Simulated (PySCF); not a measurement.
Geometry:
```json
{"atom": "Zn1", "x (Å)": "0.414", "y (Å)": "-0.098", "z (Å)": "0.293"}
{"atom": "Cl2", "x (Å)": "-0.098", "y (Å)": "-0.746", "z (Å)": "2.339"}
{"atom": "Cl3", "x (Å)": "2.338", "y (Å)": "0.216", "z (Å)": "-0.739"}
{"atom": "O4", "x (Å)": "-0.595", "y (Å)": "1.719", "z (Å)": "0.058"}
{"atom": "C5", "x (Å)": "0.228", "y (Å)": "2.830", "z (Å)": "-0.325"}
{"atom": "C6", "x (Å)": "0.757", "y (Å)": "3.389", "z (Å)": "0.994"}
{"atom": "C7", "x (Å)": "-0.275", "y (Å)": "2.915", "z (Å)": "2.040"}
{"atom": "C8", "x (Å)": "-1.315", "y (Å)": "2.166", "z (Å)": "1.214"}
{"atom": "H9", "x (Å)": "-0.410", "y (Å)": "3.555", "z (Å)": "-0.859"}
{"atom": "H10", "x (Å)": "1.004", "y (Å)": "2.446", "z (Å)": "-0.998"}
{"atom": "H11", "x (Å)": "1.751", "y (Å)": "2.971", "z (Å)": "1.205"}
{"atom": "H12", "x (Å)": "0.854", "y (Å)": "4.483", "z (Å)": "0.955"}
{"atom": "H13", "x (Å)": "0.185", "y (Å)": "2.218", "z (Å)": "2.755"}
{"atom": "H14", "x (Å)": "-0.724", "y (Å)": "3.742", "z (Å)": "2.609"}
{"atom": "H15", "x (Å)": "-1.726", "y (Å)": "1.280", "z (Å)": "1.714"}
{"atom": "H16", "x (Å)": "-2.134", "y (Å)": "2.822", "z (Å)": "0.871"}
{"atom": "O17", "x (Å)": "-0.622", "y (Å)": "-1.437", "z (Å)": "-0.940"}
{"atom": "C18", "x (Å)": "-1.081", "y (Å)": "-2.626", "z (Å)": "-0.285"}
{"atom": "C19", "x (Å)": "0.134", "y (Å)": "-3.543", "z (Å)": "-0.309"}
{"atom": "C20", "x (Å)": "0.877", "y (Å)": "-3.129", "z (Å)": "-1.597"}
{"atom": "C21", "x (Å)": "0.113", "y (Å)": "-1.895", "z (Å)": "-2.084"}
{"atom": "H22", "x (Å)": "-1.927", "y (Å)": "-3.032", "z (Å)": "-0.867"}
{"atom": "H23", "x (Å)": "-1.415", "y (Å)": "-2.344", "z (Å)": "0.721"}
{"atom": "H24", "x (Å)": "0.748", "y (Å)": "-3.339", "z (Å)": "0.581"}
{"atom": "H25", "x (Å)": "-0.145", "y (Å)": "-4.606", "z (Å)": "-0.289"}
{"atom": "H26", "x (Å)": "1.921", "y (Å)": "-2.863", "z (Å)": "-1.381"}
{"atom": "H27", "x (Å)": "0.876", "y (Å)": "-3.922", "z (Å)": "-2.358"}
{"atom": "H28", "x (Å)": "0.761", "y (Å)": "-1.072", "z (Å)": "-2.409"}
{"atom": "H29", "x (Å)": "-0.614", "y (Å)": "-2.140", "z (Å)": "-2.877"}
```

Geometry: PBE0-D3(BJ)/def2-SVP; GIAO absolute shieldings from PySCF 2.14.0 with density-fitted response routines, gas phase, non-relativistic, averaged over equivalent atoms.

At PBE/pcSseg-1 (pcSseg-2 on Zn) (371 basis functions):
```csv
atoms,σ (ppm)
Zn1,1504.0
Cl2/Cl3,1052.6
O4/O17,241.2
C5/C8/C18/C21,105.5
C6/C7/C19/C20,153.5
H9/H10/H15/H16/H22/H23/H28/H29,26.92
H11/H12/H13/H14/H24/H25/H26/H27,29.30
```

Task: What do these become at PBE0/pcSseg-1 (pcSseg-2 on Zn)?

Result: 
```
                          atoms  σ at PBE0/pcSseg-1 (pcSseg-2 on Zn)  change
                            Zn1                               1588.3   +84.3
                        Cl2/Cl3                               1080.7   +28.1
                         O4/O17                                261.3   +20.1
                  C5/C8/C18/C21                                112.4    +6.9
                  C6/C7/C19/C20                                159.3    +5.8
 H9/H10/H15/H16/H22/H23/H28/H29                                27.11   +0.19
H11/H12/H13/H14/H24/H25/H26/H27                                29.40   +0.10
```

The largest change is at Zn1 (Zn bonded to 2 Cl, 2 O). Cost: 371 basis functions.

The averaged H atoms aren't alike in the static structure (σ from 26 to 28 ppm); the average presumes fast exchange among these sites.

Wall times with 29 atoms in the input: PBE/pcSseg-1 Zn:pcSseg-2 NMR shielding, 73 s; PBE0/pcSseg-1 Zn:pcSseg-2 NMR shielding, 91 s. They ran on 2 threads of Intel Xeon 6975P-C. The times give a sense of scale, and aren't a controlled comparison. The hosts were shared with other jobs, which can slow a run.
